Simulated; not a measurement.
Two isomers of C3H10AlN: A = `C[CH]([AlH2])CN`, B = `CC[N](C)[AlH2]`.

Calculated with an electronic-structure code (gas phase, PBE0-D4/def2-TZVP geometries, no zero-point term in ΔE). CBS: MP2 limit from def2 TZ/QZ plus the TZ coupled-cluster correction, frozen cores. DFT in def2-TZVPP. One conformer a species, not always the lowest.

A:

```xyz
15

C    -0.5152    0.2533   -1.4146
C     0.3941   -0.1743   -0.2613
Al    2.0890    0.8200   -0.1925
C    -0.3301   -0.2000    1.0786
N    -1.4026   -1.1871    1.0974
H     0.0279    0.3212   -2.3609
H    -1.3394   -0.4501   -1.5760
H    -0.9570    1.2384   -1.2276
H     0.7170   -1.2121   -0.4589
H     2.8518    1.0211    1.1909
H     2.7358    1.3798   -1.5349
H    -0.6807    0.8211    1.3138
H     0.3728   -0.4699    1.8738
H    -1.8239   -1.2388    2.0167
H    -2.1395   -0.9226    0.4555
```

B:

```xyz
15

C     0.9415   -0.7111    1.5482
C    -0.2726   -0.7420    0.6472
N    -0.2370    0.2172   -0.4337
C    -1.4302    0.1279   -1.2479
Al    1.0219    1.4056   -0.8401
H     0.8403   -1.4601    2.3363
H     1.0629    0.2647    2.0252
H     1.8586   -0.9274    0.9944
H    -1.1764   -0.5715    1.2538
H    -0.3862   -1.7553    0.2294
H    -1.3998    0.8543   -2.0629
H    -1.5406   -0.8718   -1.6914
H    -2.3360    0.3228   -0.6564
H     0.7063    2.2961   -2.1126
H     2.3475    1.5507    0.0104
```

Which is lower in electronic energy at CCSD(T)/CBS, and by how much? (Estimate.)

The program gave: B, by 21.6 kcal/mol.

Give E(B) − E(A) in kcal/mol with CCSD/def2-TZVPP, MP2/def2-TZVPP, PBE0-D4, CCSD(T)/def2-TZVPP, PBE-D4, HF/def2-TZVPP, r2SCAN-D4. (Best estimate.)

The calculation gave: CCSD/def2-TZVPP -22.1, MP2/def2-TZVPP -22.4, PBE0-D4 -21.1, CCSD(T)/def2-TZVPP -22.3, PBE-D4 -21.5, HF/def2-TZVPP -22.5, r2SCAN-D4 -22.7. None reverses the order clearly.

Largest T1 diagnostic: 0.012.

Wall-clock times of runs on species here (15 atoms): PBE-D4/def2-TZVPP single point (2 runs), 2.3 to 3.6 s each; PBE0-D4/def2-TZVPP single point (2 runs), 2.8 to 3.9 s each; r2SCAN-D4/def2-TZVPP single point (2 runs), 4 to 6.5 s each; PBE0-D4/def2-TZVP relaxation (2 runs), 28 to 48 s each; PBE0-D4/def2-TZVP vibrational analysis, 3 min; CCSD(T)/def2-TZVPP single point (2 runs), 8.3 to 14 min each. They ran on 4 threads of Arm Neoverse V1 (where recorded). Some hosts were shared, so the times are rough. The program was a development build.
